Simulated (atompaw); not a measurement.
# Pseudopotential generation for Tc (Z = 43): PAW (atompaw), PBE, scalar-relativistic.

Input for atompaw 4.2.0.5:

```
Tc 43
GGA-PBE scalarrelativistic loggrid 1500 logderivrange -2 5 176
5 5 4 0 0 0
5 0 1
5 1 0
4 2 6
0 0 0
c
c
c
c
v
c
c
c
v
c
v
2
3.00 2.95 2.80 2.25
y
0.15
n
y
0.35
n
y
0.05
n
custom rrkj vanderbiltortho sinc
bessel
2.70
3.00
3.00
3.00
2.30
2.30
PWSCFOUT
UPFDX 0.0125d0 UPFXMIN -7.d0 UPFZMESH 43.d0
END
```

Command:

```bash
atompaw < Tc.input > Tc.log
```

The program printed (summary file):

```
Completed calculations for Tc (AE)

 Exchange-correlation type: GGA, Perdew-Burke-Ernzerhof

 Radial integration grid is logarithmic
 r0 =   2.0011262E-04 h =   8.6048428E-03   n =      1500 rmax =   8.0000000E+01

 Scalar relativistic calculation

 AEatom converged in  35 iterations
   nz     =  43.00
   delta  =       2.496853178418E-15

 All Electron Orbital energies:
  n  l      occupancy      energy
  1  0      2.0000000E+00 -1.5335945E+03
  2  0      2.0000000E+00 -2.1858819E+02
  3  0      2.0000000E+00 -3.7877553E+01
  4  0      2.0000000E+00 -5.1691093E+00
  5  0      1.0000000E+00 -3.0648966E-01
  2  1      6.0000000E+00 -1.9560551E+02
  3  1      6.0000000E+00 -3.0332506E+01
  4  1      6.0000000E+00 -3.1194970E+00
  5  1      0.0000000E+00 -7.1781663E-02
  3  2      1.0000000E+01 -1.8123269E+01
  4  2      6.0000000E+00 -3.2878976E-01

 Total energy
   Total                    :    -8571.25360294284656

 ---
 Completed calculations for Tc (SC)

 Exchange-correlation type: GGA, Perdew-Burke-Ernzerhof

 Radial integration grid is logarithmic
 r0 =   2.0011262E-04 h =   8.6048428E-03   n =      1500 rmax =   8.0000000E+01

 Scalar relativistic calculation

 SCatom converged in   4 iterations
   nz     =  43.00
   delta  =       3.727111332693E-16

 Valence Electron Orbital energies:
  n  l      occupancy      energy
   5  0      1.0000000E+00 -3.0648966E-01
   5  1      0.0000000E+00 -7.1781663E-02
   4  2      6.0000000E+00 -3.2878976E-01

 Total energy
   Total                    :    -8571.25360294611710
   Valence                  :     -271.69369533939403

 PAW parameters:
       lmax =            2
         rc =    3.0147522391435491
        irc =         1119
   rc_shape =    2.9633097809409743
    rc_vloc =    2.8141891613399541
    rc_core =    2.2500004942791465
   Vloc: truncated form - Vps(r)=A.sin(qr)/r for r<rc
   Projector type: RRKJ pseudization + Vanderbilt ortho.
   Sinc^2 compensation charge shape zeroed at   2.9633E+00

 Number of basis functions     6
 No.   n  nodes  l      Energy         Cp coeff         Occ
  1    5    4    0   -0.3064897E+00 -0.1455880E+03  0.1000000E+01
  2  999    5    0    0.1500000E+00 -0.1359308E+02  0.0000000E+00
  3    5    3    1   -0.7178166E-01  0.2446941E+04  0.0000000E+00
  4  999    4    1    0.3500000E+00  0.2324541E+03  0.0000000E+00
  5    4    1    2   -0.3287898E+00 -0.7636352E+02  0.6000000E+01
  6  999    2    2    0.5000000E-01 -0.4076880E+01  0.0000000E+00

 Eigenvalues of overlap operator (in the basis of projectors):
    1        8.32569509E-02
    2        1.86305208E-01
    3        7.30383214E-01
    4        3.96926635E+01
    5        2.29761447E+02
    6        1.76555485E+03

 Orbital leakage outside PAW augmentation regions
   orb  is_core?  %out_of_sphere
   1 0    T           0.00
   2 0    T           0.00
   3 0    T           0.00
   4 0    T           0.02
   5 0    F          58.88
   2 1    T           0.00
   3 1    T           0.00
   4 1    T           0.17
   5 1    F          87.08
   3 2    T           0.00
   4 2    F          10.33

 Summary of PAW energies
   Total valence energy     :   -271.69369772972709
   Smooth energy            :     12.26510398352461
   One center               :   -283.95880171325172
   Smooth kinetic           :     12.97380190905050
   Vloc energy              :      2.82392802716759
   Smooth exch-corr         :     -5.33446806818779
   One-center xc            :   -251.38524936381128
```

The run took about 8.3 s on one core of a shared server CPU.
